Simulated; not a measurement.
PBE-D3(BJ) against CCSD(T) for GaH2, multiplicity 2. Each level is taken at its own relaxed geometries (where no basis is named, def2-TZVP; correlated levels with the program's default frozen cores; DFT functionals carry a dispersion term only where D3 is named; B3LYP without a tag has the VWN-RPA local term).

The structure compared is the lowest at CCSD(T) among those that both levels reach and that pass the checks made (modes over 15 cm⁻¹, clear bonding, no singlet with degenerate open orbitals and, where defined, T1 under 0.022 for singlets or 0.03 for open shells and <S²> within 0.1 of the pure value). Its geometry at PBE-D3(BJ):

```xyz
3

Ga     0.0000     0.0000    -0.5337
H      1.3949     0.0000     0.2669
H     -1.3949     0.0000     0.2669
```
Charge 0, spin multiplicity 2.

```tsv
quantity	B3LYP/6-31G*	HF	LDA/6-31G*	PBE-D3(BJ)	PBE0-D3(BJ)	CCSD(T)
mean Ga–H bond (Å)	1.609	1.592	1.604	1.608	1.593	…
highest mode (cm⁻¹)	1799	1942	1798	1797	1874	…
harmonic zero-point energy (kcal/mol)	6.08	6.64	6.02	6.04	6.32	…
```

Estimate the withheld CCSD(T) values from the levels shown.


- mean Ga–H bond (Å), CCSD(T): 1.587
- highest mode (cm⁻¹), CCSD(T): 1905
- harmonic zero-point energy (kcal/mol), CCSD(T): 6.43

PBE-D3(BJ) − CCSD(T): mean Ga–H bond (Å) +0.022; highest mode (cm⁻¹) -108; harmonic zero-point energy (kcal/mol) -0.39.

The ab initio and DFT runs are unrestricted. Only some starts were tried; other isomers or loose complexes may lie lower. Modes are matched by rank, not by symmetry. 

CCSD(T) is a level with limits of its own, so these are differences from it and not errors. Atoms up to krypton are treated without relativity. Differences are taken before rounding.
Like structures have the same bonds, angles within 12° and torsions within 30°; open shells and d-metal species must also agree within 0.045 Å and 12 % in the top mode, and such a diatomic may not be both longer by over 0.015 Å and stiffer by over 3 % at one level, to screen out the grossest mismatches of electronic state.
Bonds are judged by distance (1.2 times the sum of covalent radii, 1.32 for bridging hydrogen, 1.5 where pieces are held stiffly; atoms across a flat four-ring of two O, N, S or halogen bridges, and doubly bridged s-block atoms, are not joined).
